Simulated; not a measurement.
A made-up structure of CH5BOSi, singlet:

B1  (-0.121, 1.407, -0.347)
C2  (0.433, -0.179, -0.197)
O3  (1.736, -0.698, -0.797)
Si4  (-0.804, -1.274, 0.842)
H5  (0.604, 2.313, -1.035)
H6  (-1.281, 1.769, 0.216)
H7  (2.209, 0.123, -1.313)
H8  (-0.600, -2.882, 1.202)
H9  (-2.176, -0.580, 1.430)
(Å)

It is relaxed with PBE-D4/def2-SVP and then PBE0-D4/def2-TZVP. Atoms count as bonded within 1.22 times the sum of their covalent radii (H–H: 0.88 Å). The end point is not checked to be a true minimum.

**Question.** Does its bonding change? (A judgement: the text doesn't fix the answer.)

**Answer.** The calculation gives: No: no bond forms or breaks.

Where it ends: The first stage lowers the energy by 1.95 eV in 7 steps. It ends as CH₅BOSi ([BH2][C]([OH])[SiH2]):
```csv
atom,x (Å),y (Å),z (Å)
B1,-0.1079,1.2563,-0.3102
C2,0.3864,-0.1596,-0.1757
O3,1.5503,-0.6225,-0.7113
Si4,-0.7175,-1.1375,0.7521
H5,0.5391,2.0648,-0.9248
H6,-1.1433,1.5794,0.1928
H7,1.9720,0.1106,-1.1726
H8,-0.5361,-2.5735,1.0725
H9,-1.9431,-0.5181,1.2772
```

Labels in which every atom is bracketed show which atoms are joined, not bond orders.

For scale, one of the runs: PBE0-D4/def2-TZVP relaxation, 160 basis functions, launched by `dft run in.yaml --threads 2 --pin off --events-out ev --progress --plain --max-ram 4352MiB`. The run took about 22 s on 2 CPU threads of an AMD EPYC 7R43 (shared host).
